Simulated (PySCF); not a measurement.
**C5H8ClSi: g tensor and hyperfine couplings**

Compound: C5H8ClSi (doublet state).
Z-matrix (Å and degrees, GFN2-xTB geometry), rows numbered from 1:
```
C 
C   1  1.2736
C   2  1.5105  1  133.13
C   3  1.5435  2  100.59  1   174.67
C   4  1.5117  3  114.37  2   128.15
Cl  5  1.7866  4  111.07  3   -62.82
Si  4  1.9197  3   93.06  2     4.88
H   1  1.0639  2  139.03  3  -179.92
H   3  1.0906  2  112.23  1    53.50
H   3  1.0906  2  110.29  1   -67.25
H   4  1.0932  3  110.88  2  -111.27
H   5  1.0920  4  111.85  3    55.74
H   5  1.0905  4  111.36  3   178.63
H   7  1.4545  2  117.34  1    70.73
H   7  1.4620  2  115.70  1   -65.99
```

The hyperfine couplings belong to this conformer and change with its torsions.

As a line formula: `[H]/[C]=C1/C[C@H](CCl)[SiH2]1` [radical].

Method used: PySCF, UKS B3LYP, pcH-1 on C Cl H Si, non-relativistic, mean-field spin-orbit, GIAO. Geometry: GFN2-xTB, one conformer, isolated molecule. The geometry wasn't refined by DFT: couplings that depend on bond lengths, twists or pyramidal angles can differ widely from those at the functional's own minimum. No stability test was run, so a lower SCF solution isn't excluded.

```json
{
  "g1, g2, g3": "2.00169, 2.00227, 2.00248",
  "g_iso": "2.00215",
  "Form of g": "rhombic: the two nearest values differ by 27 % of g3 − g1",
  "⟨S²⟩": "0.7592 (exact 0.7500)",
  "α and β electrons": "35, 34",
  "HOMO–LUMO gap, α and β orbitals": "5.10, 5.12 eV",
  "Basis functions": "275"
}
```

Hyperfine couplings atom by atom, in mT; T1 to T3 are the principal values of the dipolar part; ρ(0) is the spin density at the nucleus (MHz turned into mT with g_iso):

```json
{"atom": "C1", "isotope": "13C", "a_iso": "8.06", "of which spin–orbit": "0.00", "T1": "-2.67", "T2": "-1.98", "T3": "4.65", "Mulliken spin population": "0.93", "ρ(0) (bohr⁻³)": "0.2009"}
{"atom": "C2", "isotope": "13C", "a_iso": "-1.24", "of which spin–orbit": "0.00", "T1": "-0.59", "T2": "-0.06", "T3": "0.65", "Mulliken spin population": "-0.17", "ρ(0) (bohr⁻³)": "-0.0310"}
{"atom": "C3", "isotope": "13C", "a_iso": "2.77", "of which spin–orbit": "0.00", "T1": "-0.20", "T2": "-0.16", "T3": "0.36", "Mulliken spin population": "0.05", "ρ(0) (bohr⁻³)": "0.0691"}
{"atom": "C4", "isotope": "13C", "a_iso": "-0.07", "of which spin–orbit": "0.00", "T1": "-0.03", "T2": "-0.01", "T3": "0.04", "Mulliken spin population": "0.00", "ρ(0) (bohr⁻³)": "-0.0018"}
{"atom": "C5", "isotope": "13C", "a_iso": "0.00", "of which spin–orbit": "0.00", "T1": "-0.01", "T2": "0.00", "T3": "0.01", "Mulliken spin population": "0.00", "ρ(0) (bohr⁻³)": "-0.0001"}
{"atom": "Cl6", "isotope": "35Cl", "a_iso": "0.00", "of which spin–orbit": "0.00", "T1": "-0.01", "T2": "0.00", "T3": "0.01", "Mulliken spin population": "0.00", "ρ(0) (bohr⁻³)": "0.0001"}
{"atom": "Si7", "isotope": "29Si", "a_iso": "-6.31", "of which spin–orbit": "0.01", "T1": "-1.52", "T2": "0.76", "T3": "0.76", "Mulliken spin population": "0.18", "ρ(0) (bohr⁻³)": "0.1993"}
{"atom": "H8", "isotope": "1H", "a_iso": "1.41", "of which spin–orbit": "0.00", "T1": "-1.06", "T2": "-0.22", "T3": "1.28", "Mulliken spin population": "0.00", "ρ(0) (bohr⁻³)": "0.0088"}
{"atom": "H9", "isotope": "1H", "a_iso": "-0.33", "of which spin–orbit": "0.00", "T1": "-0.14", "T2": "-0.06", "T3": "0.20", "Mulliken spin population": "0.00", "ρ(0) (bohr⁻³)": "-0.0021"}
{"atom": "H10", "isotope": "1H", "a_iso": "-0.38", "of which spin–orbit": "0.00", "T1": "-0.13", "T2": "-0.06", "T3": "0.19", "Mulliken spin population": "0.00", "ρ(0) (bohr⁻³)": "-0.0024"}
{"atom": "H11", "isotope": "1H", "a_iso": "0.02", "of which spin–orbit": "0.00", "T1": "-0.05", "T2": "-0.02", "T3": "0.07", "Mulliken spin population": "0.00", "ρ(0) (bohr⁻³)": "0.0001"}
{"atom": "H12", "isotope": "1H", "a_iso": "0.10", "of which spin–orbit": "0.00", "T1": "-0.02", "T2": "-0.02", "T3": "0.04", "Mulliken spin population": "0.00", "ρ(0) (bohr⁻³)": "0.0007"}
{"atom": "H13", "isotope": "1H", "a_iso": "0.03", "of which spin–orbit": "0.00", "T1": "-0.02", "T2": "-0.02", "T3": "0.04", "Mulliken spin population": "0.00", "ρ(0) (bohr⁻³)": "0.0002"}
{"atom": "H14", "isotope": "1H", "a_iso": "0.12", "of which spin–orbit": "0.00", "T1": "-0.10", "T2": "-0.02", "T3": "0.13", "Mulliken spin population": "0.00", "ρ(0) (bohr⁻³)": "0.0007"}
{"atom": "H15", "isotope": "1H", "a_iso": "0.04", "of which spin–orbit": "0.00", "T1": "-0.10", "T2": "-0.03", "T3": "0.13", "Mulliken spin population": "0.00", "ρ(0) (bohr⁻³)": "0.0003"}
```

The Mulliken spin populations are largest on C1 (+0.93), Si7 (+0.18) and C2 (-0.17). The positive populations add up to 1.17 and the negative ones to -0.17, together 2S = 1.

Axes: g1 points within 5° of the C1–C2 bond.

Under fast tumbling the dipolar parts average out, and these isotropic splittings remain (the largest six): 1 × 1H (H8, I = 1/2, 2 lines) with 1.41 mT, 1 × 1H (H10, I = 1/2, 2 lines) with 0.38 mT, 1 × 1H (H9, I = 1/2, 2 lines) with 0.33 mT, 1 × 1H (H14, I = 1/2, 2 lines) with 0.12 mT, 1 × 1H (H12, I = 1/2, 2 lines) with 0.10 mT and 1 × 1H (H15, I = 1/2, 2 lines) with 0.04 mT.

The 13C coupling of C1 (225.7 MHz) shows only in satellite lines or after enrichment, since that isotope makes up about 1.07 % of natural carbon.

The 29Si coupling of Si7 (-176.9 MHz) shows only in satellite lines or after enrichment, since that isotope makes up about 4.7 % of natural silicon.

On Arm Neoverse V1, one thread, shared host with 32 logical CPUs at a one-minute load of 21, this took 1.9 min wall (with the writing of density and orbital grids) and 0.97 GiB of memory at its peak.
